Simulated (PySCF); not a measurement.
C3H6AlNO, SMILES [CH3][Al]([CH3])[N]=C=O. Atoms are numbered in the order given.

```xyz
12

Al    -0.7677     0.3300    -0.3634
C     -2.2885    -0.8820    -0.4277
H     -2.0421    -1.8000    -0.9899
H     -3.1846    -0.4386    -0.8909
H     -2.5704    -1.2179     0.5859
C     -0.7063     2.1699    -0.9932
H      0.0427     2.2875    -1.7965
H     -0.3923     2.8569    -0.1878
H     -1.6702     2.5329    -1.3848
N      0.7446    -0.3208     0.3535
C      1.7594    -0.7565     0.8345
O      2.7497    -1.1818     1.3040
```

Geometry optimised at r2SCAN-D4/def2-SVP. A frequency run showed that this geometry is not a minimum. The structure was generated by enumeration; whether it is a known compound was not checked. Other conformers were not sampled.

Method: PBE/def2-TZVP (PySCF).

ESP charges are fitted to the potential on shells at 1.4 to 2.0 van der Waals radii. Atomic charges (e):

```tsv
atom	meta-Löwdin	ESP fit	IAO
Al1	0.90	1.18	1.11
C2	-0.67	-0.93	-0.83
H3	0.14	0.20	0.17
H4	0.13	0.19	0.16
H5	0.14	0.20	0.17
C6	-0.67	-0.92	-0.83
H7	0.14	0.20	0.17
H8	0.14	0.20	0.17
H9	0.13	0.18	0.16
N10	-0.48	-0.78	-0.56
C11	0.44	0.65	0.48
O12	-0.34	-0.38	-0.36
```
